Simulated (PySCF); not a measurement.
In(Cl)2(Me)(NH3) (CH₆Cl₂InN), SMILES N.[CH3][In]([Cl])[Cl] (of its parts, which are bonded in the computed structure), neutral, multiplicity 1.

Geometry optimised at B3LYP-D3(BJ)/def2-SVP. The structure was generated by enumeration; whether it is a known compound was not checked. The def2 effective core potentials stand for the cores of In; spin–orbit coupling is left out.

Two levels are set side by side: TDDFT-PBE/def2-SVPD (PySCF) and TDDFT-CAM-B3LYP/def2-SVPD (PySCF). Vertical, same geometry. The lowest singlet is HOMO−1→LUMO 98 % with PBE and HOMO−1→LUMO 71 %, HOMO−1→LUMO+1 18 % with the other functional; states are paired by order. Differences are taken from unrounded values.

```tsv
quantity	TDDFT-CAM-B3LYP
lowest singlet excitation (eV)	6.17
lowest triplet excitation (TDA) (eV)	5.30
first bright state (f over 0.05) (eV)	6.19
its oscillator strength	0.22
```

### Question
What does TDDFT-PBE give, and how far is it from TDDFT-CAM-B3LYP? (Estimate from the structure and the level; the computed values follow.)

### Answer

| quantity | TDDFT-PBE | TDDFT-PBE minus TDDFT-CAM-B3LYP |
|---|---|---|
| lowest singlet excitation (eV) | 4.99 | -1.18 |
| lowest triplet excitation (TDA) (eV) | 4.59 | -0.72 |
| first bright state (f over 0.05) (eV) | 5.06 | -1.13 |
| its oscillator strength | 0.08 | -0.14 |

Functionals without exact exchange tend to place singlet excitations lower, as here. Differences between two approximate levels are no errors against the true value.

Rough cost on one machine, each run with all the roots and properties that it gave: TDDFT-CAM-B3LYP against TDDFT-PBE about 7 times.
